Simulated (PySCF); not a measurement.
Geometry (Å), atoms numbered from 1 in this order:
```xyz
15

C    -2.8301    2.0541   -1.3834
C    -2.1215    1.2582   -0.8020
C    -1.2349    0.3572   -0.1348
C    -1.6606   -0.7506    0.4888
C     0.2234    0.7447   -0.1828
O     1.0127   -0.1874    0.4915
Si    2.6799   -0.1739    0.4931
H    -3.4708    2.7485   -1.8947
H    -2.7200   -1.0112    0.5111
H    -0.9370   -1.4018    0.9821
H     0.3302    1.7554    0.2593
H     0.5223    0.8373   -1.2466
H     3.1027   -1.3714    1.2658
H     3.2040   -0.2380   -0.9071
H     3.2036    1.0713    1.1363
```

In vacuum, a single conformation, fast rotation and ring inversion assumed for equivalent nuclei, relativity neglected. PBE0-D3(BJ)/def2-SVP geometry; shielding tensors at PBE0/pcSseg-1 (GIAO); PySCF.

Shifts are taken against calculated references (same method and geometry level): TMS for ¹³C (σ = 184.41 ppm) and ¹H (σ = 31.27 ppm) and ²⁹Si (σ = 351.99 ppm); ¹⁷O (σ = 334.56 ppm) against H2O.

```tsv
atoms	nucleus	count	Hirshfeld charge	δ (ppm)
H8	¹H	1	0.10	?
C1	¹³C	1	-0.11	88.0
C5	¹³C	1	0.01	69.7
C2	¹³C	1	-0.04	84.0
C3	¹³C	1	0.00	135.4
O6	¹⁷O	1	-0.21	14.0
C4	¹³C	1	-0.09	131.7
H10	¹H	1	0.04	?
H11/H12	¹H	2	0.04	?
H9	¹H	1	0.05	?
Si7	²⁹Si	1	0.39	-29.0
H13/H14/H15	¹H	3	-0.08	4.89
```

Estimate the values marked ?.

Answers


- H10: 6.35 ppm, hydrogen on a terminal =CH2 carbon; a vinylic proton, deshielded by the sp2 carbon and the C=C anisotropy
- H9: 6.09 ppm, hydrogen on a terminal =CH2 carbon; olefinic region
- H11/H12: 4.05 ppm, hydrogen on an allylic sp3 CH2 bonded to O; its carbon carries O, an electronegative neighbour
- H8: 3.04 ppm, hydrogen on a terminal alkyne carbon; it lies on the axis of the triple bond, in its shielding cone

Shifts are as computed. Against solution values, carbons near 30 ppm lie about +2 ppm off and those near 130 ppm about +5 ppm. Of 1211 compounds with measured shifts, 218 miss one by over three times the rms of a fit or turn the order of signals round; such compounds aren't used in these exercises. Experimental scales use liquid or dissolved standards, which lie at an offset from isolated H2O (liquid H2O: subtract about 36 ppm).

Time and hardware: the PBE0/pcSseg-1 NMR shielding run behind this (15 atoms in its input) took 78 s on one thread of Intel Xeon at 2.5 GHz, with a peak memory of 0.77 GiB. The host was shared with other jobs.
